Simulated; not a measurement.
Reaction (redistribution): `[F][Zn][CH2][SeH]` + `OB(O)OC[SiH3]` → `OB(O)[O][Zn][F]` + `[SiH3]CC[SeH]`

Calculated with an electronic-structure code (gas phase, PBE0-D4/def2-TZVP geometries, no zero-point term in ΔE). CCSD(T)/CBS adds triple-zeta CCSD(T) − MP2 to the extrapolated MP2 energy (def2 sets, frozen cores). Functionals use def2-TZVPP. B3LYP here is the variant with VWN-RPA as its local correlation; programs differ in this. For Se outer-core shells are correlated without core-valence functions, which leaves a few kJ/mol of doubt a bond. Scalar relativity is left out up to krypton. Each species was taken in one conformer, which may not be the lowest.

`[F][Zn][CH2][SeH]`:

```xyz
7

F    -1.467   -2.591   -1.612
Zn   -0.582   -1.286   -0.854
C     0.420    0.136   -0.041
Se   -0.721    1.124    1.195
H     1.267   -0.286    0.500
H     0.785    0.808   -0.818
H     0.298    2.094    1.630
```

`OB(O)OC[SiH3]`:

Cartesian coordinates in Å:
```
O 2.321 0.628 -0.470
B 1.483 -0.383 -0.866
O 1.940 -1.326 -1.733
O 0.188 -0.517 -0.447
C -0.388 0.410 0.452
Si -2.177 -0.101 0.794
H 1.925 1.253 0.140
H 2.853 -1.167 -1.981
H -0.380 1.428 0.035
H 0.164 0.441 1.403
H -2.767 0.886 1.738
H -2.953 -0.101 -0.471
H -2.208 -1.453 1.406
```

`OB(O)[O][Zn][F]`:

Cartesian coordinates in Å:
```
O 0.415 -1.948 -0.395
B 0.149 -0.618 -0.222
O -0.180 -0.043 1.009
O 0.194 0.226 -1.269
Zn -0.187 1.903 -0.794
F -0.534 3.582 -0.499
H 0.365 -2.487 0.394
H -0.222 -0.614 1.777
```

`[SiH3]CC[SeH]`:

Z-matrix (Å, degrees):
```
Si
C 1 1.884
H 1 1.488 2 110.2
H 1 1.487 2 110.5 3 120.3
H 1 1.488 2 110.1 3 -119.4
C 2 1.515 1 112.6 3 60.1
H 2 1.094 1 108.8 3 -177.3
H 2 1.095 1 108.2 3 -62.2
Se 6 1.962 2 114.6 1 177.6
H 6 1.090 2 112.1 1 -59.5
H 6 1.092 2 111.5 1 60.6
H 9 1.469 6 94.9 2 63.8
```

Question: Is it downhill or uphill in electronic energy at CCSD(T)/CBS, and by how much? (Estimate.)

Answer: Computed: Downhill: ΔE = -121.0 kJ/mol.

Question: What do these levels give: PBE-D4, r2SCAN-D4, B3LYP-D4, ωB97X-V, B2PLYP, PBE, PBE0, B3LYP, HF/def2-TZVPP, SCS-MP2/def2-TZVPP, HF/def2-QZVPP, HF/CBS(def2)? (Estimate.)

Answer: Computed: PBE-D4 -101.7, r2SCAN-D4 -112.4, B3LYP-D4 -106.4, ωB97X-V -111.4, B2PLYP -112.6, PBE -99.8, PBE0 -106.6, B3LYP -103.3, HF/def2-TZVPP -123.9, SCS-MP2/def2-TZVPP -123.3, HF/def2-QZVPP -127.3, HF/CBS(def2) -127.7 kJ/mol.

Largest T1 diagnostic among the species: 0.016.

The D4 term adds −3.1 kJ/mol with B3LYP and −1.6 kJ/mol with PBE0; it sums over pairs of atoms, weighted by their polarisabilities, and B3LYP, whose exchange is more repulsive, gets the larger term. From PBE to PBE0 (25 % exact exchange), in def2-TZVPP and without D4, ΔE moves by −6.8 kJ/mol.

Wall times of runs on species here (7 to 13 atoms): PBE-D4/def2-TZVPP single point (4 runs), 2.4 to 3 s each on 2 to 4 threads, plus one NVIDIA H100 GPU for one of the runs; r2SCAN-D4/def2-TZVPP single point (4 runs), 2.9 to 6 s each on 2 to 4 threads, plus one NVIDIA H100 GPU for one of the runs; B3LYP-D4/def2-TZVPP single point (4 runs), 2.2 to 6 s each on 2 to 4 threads, plus one NVIDIA H100 GPU for one of the runs; MP2/def2-QZVPP single point (2 runs), 3 to 29 s each on 2 to 4 threads, plus one NVIDIA H100 GPU for one of the runs; PBE0-D4/def2-TZVP relaxation (4 runs), 21 to 66 s each on 2 to 4 threads, plus one NVIDIA H100 GPU for one of the runs; PBE0-D4/def2-TZVP vibrational analysis (2 runs), 2.5 to 2.6 min each on 4 threads. They ran on AMD EPYC 7R13 or Arm Neoverse V2 (where recorded). Some hosts and some GPUs were shared, and the program was a development build.
